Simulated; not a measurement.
Reactions of `O[SiH](S)CCl`.

Isolated molecules relaxed with PBE0-D4/def2-TZVP; ΔE leaves out vibrations. CBS: MP2 limit from def2 TZ/QZ plus the TZ coupled-cluster correction, frozen cores. This one scheme is used for every species. DFT in def2-TZVPP. B3LYP here is the variant with VWN-RPA as its local correlation; programs differ in this. Elements past krypton have def2 core potentials. For Se, Te outer-core shells are correlated without core-valence functions, which leaves a few kJ/mol of doubt a bond. Scalar relativity is left out up to krypton. One conformer a species, not always the lowest.

| reaction | CCSD(T)/CBS(def2) (kJ/mol) |
| --- | --- |
| `O[SiH](S)CCl` + H₂S → `O[SiH](S)S` + `CCl` | -63 |
| `O[SiH](S)CCl` + `O[SiH3]` → `O[SiH](O)CCl` + `[SiH3]S` | -14 |
| `O[SiH](S)CCl` + `N=CC[SiH3]` → `O[SiH]([SiH3])CCl` + `N=CCS` | 123 |
| `O[SiH](S)CCl` + `CC[SiH3]` → `CC([SiH3])CCl` + `O[SiH2]S` | 32 |
| `O[SiH](S)CCl` + `[SiH3][TeH]` → `[SiH3][Te]CCl` + `O[SiH2]S` | ? |
| `O[SiH](S)CCl` + `N[SiH2][SiH2][SeH]` → `N[SiH2][SiH](O)S` + `ClC[SiH2][SeH]` | 15 |
| `O[SiH](S)CCl` + `NC(=O)[SiH2]F` → `O[SiH](F)S` + `NC(=O)[SiH2]CCl` | ? |
| `O[SiH](S)CCl` + H₂ → `O[SiH2]S` + `CCl` | -18 |

Question: Fill in the missing values. (Estimate.)

Answer: the program gave: `O[SiH](S)CCl` + `[SiH3][TeH]` → `[SiH3][Te]CCl` + `O[SiH2]S`: +45.0 kJ/mol; `O[SiH](S)CCl` + `NC(=O)[SiH2]F` → `O[SiH](F)S` + `NC(=O)[SiH2]CCl`: -10.9 kJ/mol.

Largest T1 diagnostic: 0.015, for `NC(=O)[SiH2]F`.

Wall-clock times of runs on species here (2 to 14 atoms): PBE0-D4/def2-TZVPP single point (22 runs), 0.05 to 4.7 s each on 2 to 4 threads, plus one NVIDIA H100 GPU for one of the runs; PBE0-D4/def2-TZVP vibrational analysis (15 runs), 0.15 s to 3.2 min each on 2 to 4 threads. They ran on various AMD EPYC and Arm Neoverse processors (where recorded). Some hosts and some GPUs were shared, so the times are rough. The program was a development build.
